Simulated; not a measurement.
The numbers below are computed, except where a source is named.
As+, 32 electrons, occupied as [Ar] 3d10 4s2 4p2.

Level of theory: scalar-relativistic Kohn-Sham, LDA (Slater exchange, Perdew-Wang correlation), spin-unpolarised, spherical densities, finite nucleus; Fermi nuclear charge, rms radius 4.0968 fm (a radial shooting solver on a logarithmic mesh with Libxc functionals).

Energy parts (eV):
part                       energy
total                  -61426.877
kinetic                 62586.507
electron-nucleus      -147844.507
Hartree                 26014.570
exchange-correlation    -2183.448

Orbitals (lengths in bohr, moments of r in powers of bohr; <r^-3> diverges for s and p1/2):
orbital  occ.  eigenvalue (eV)  <r^-3>
1s          2        -11708.53       -
2s          2        -1494.155       -
2p          6        -1312.821    1105
3s          2        -199.3059       -
3p          6        -143.2227   153.7
3d         10         -50.6804   16.97
4s          2         -23.6042       -
4p          2         -13.5392   10.60

The highest occupied level is 4p at -13.539 eV. The electron density at the nucleus is 3.582e+04 e/bohr^3 (large components only). Summed over all electrons, <r^2> = 29.95 bohr^2, which gives a Langevin (diamagnetic) susceptibility term of -23.7 x 10^-6 cm^3/mol. The density falls to 0.001 e/bohr^3 at r = 3.95 bohr.

Cost: the calculation behind this took 0.09 s of wall time on one thread (processor not recorded).
